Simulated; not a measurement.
Problem. Valence configurations of the thorium ion Th2+ (all share [Rn]). Method: scalar-relativistic Kohn-Sham, SCAN, spin-polarised, spherical densities, finite nucleus; open shells are filled with parallel spins first (spin-orbit coupling, left out, can overturn this in heavy ions); meta-GGA in the generalised Kohn-Sham scheme; Fermi nuclear charge, rms radius 5.7848 fm; computed with a radial shooting solver on a logarithmic mesh with Libxc functionals. Order these by energy: 5f0.5 7s0.5 7p1; 5f1 6d1; 5f0.5 6d0.5 7p1; 5f2; 5f0.5 7p1.5; 5f1 7p1; 6d2; 6d1 7s1.

Solution. From the lowest, in eV above it: 5f1 6d1 0.000; 6d1 7s1 0.247; 6d2 0.505; 5f2 0.761; 5f1 7p1 4.291; 5f0.5 7s0.5 7p1 4.775; 5f0.5 6d0.5 7p1 4.812; 5f0.5 7p1.5 7.191. NIST lists [Rn] 5f1 6d1 as the ground configuration; this level of theory agrees among the configurations tried. The energies are those of spherical high-spin densities, not of single terms. No valid solution was reached for [Rn] 5f1 7s1; [Rn] 7s1 7p1.

Cost: 10 timed runs behind this (2 unconverged or failed) lasted 0.4 to 3.7 s of wall time each (median 0.45 s), on one thread (processor not recorded).
